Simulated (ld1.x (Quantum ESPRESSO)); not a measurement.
Plane-wave convergence, TM potential for magnesium (Mg)

ld1.x (Quantum ESPRESSO) 7.5 input, shortened:

```
&input
   title='Mg', zed=12., rel=1, dft='BLYP', iswitch=3,
   config='[Ne] 3s1.75 3p0 3d-2'
 /
 &inputp
   pseudotype=2, tm=.true., lloc=-2, rcloc=0.85,
   nlcc=.true., new_core_ps=.true., rcore=0.40
 /
3
2S  1  0   2.00   0.00  0.80  0.80  0.0
2P  2  1   6.00   0.00  0.70  0.70  0.0
3D  3  2  -2.00   0.05  0.90  0.90  0.0
 &test
   configts(1)='2s2 2p6 3s1.75 3p0'
 /
```

Occupied shells without a wave of their own: 3s. They enter only through the test configuration that unscreens the potential, and ld1.x also counts them in the model core charge.

The pseudo-atom Hamiltonian at the reference potential is diagonalised in spherical Bessel functions j_l(qr) that vanish at 20 bohr, with q² up to the cutoff. All-electron valence levels (Ry): 2s -6.0008, 3s -0.4534, 2p -3.5718, 3p -0.1848.

Task: How do the lowest levels (Ry) of each channel move with the cutoff, and are there ghosts?

Result:

```csv
cutoff (Ry),s #1,s #2,s #3,p #1,p #2,p #3,d #1,d #2,f #1,f #2,Σ f·Δε (mRy)
8,-4.6494,-0.3494,-0.0409,-0.5972,-0.0547,0.0472,-0.0004,0.0837,0.0646,0.1851,20742.2
25,-5.8817,-0.4513,-0.0557,-1.2467,-0.0973,0.0199,-0.0006,0.0833,0.0646,0.1851,14202.7
50,-5.9261,-0.4587,-0.0568,-1.9335,-0.1296,0.0077,-0.0006,0.0832,0.0646,0.1851,9979.8
100,-5.9903,-0.4599,-0.0569,-2.9780,-0.1671,-0.0025,-0.0006,0.0832,0.0646,0.1851,3582.2
180,-5.9985,-0.4601,-0.0569,-3.5162,-0.1825,-0.0060,-0.0006,0.0832,0.0646,0.1851,336.1
400,-6.0010,-0.4602,-0.0569,-3.5714,-0.1840,-0.0063,-0.0006,0.0832,0.0646,0.1851,0.0
```

Result: no extra level below or beside the all-electron valence levels (s, p, d, f tested); 10 mRy is reached at 260 Ry and 1 mRy at over 300 Ry.

ld1.x takes every shell without a wave as core, so the model core holds the 3s electrons as well and exchange and correlation see them twice. This cancels in the reference configuration, but the file is broken for other ones, and its errors say nothing about a proper core correction. Its largest configuration-test error is -853 meV.

Cost: the calculation behind this took 1.1 s (wall time) on one thread (processor not recorded).
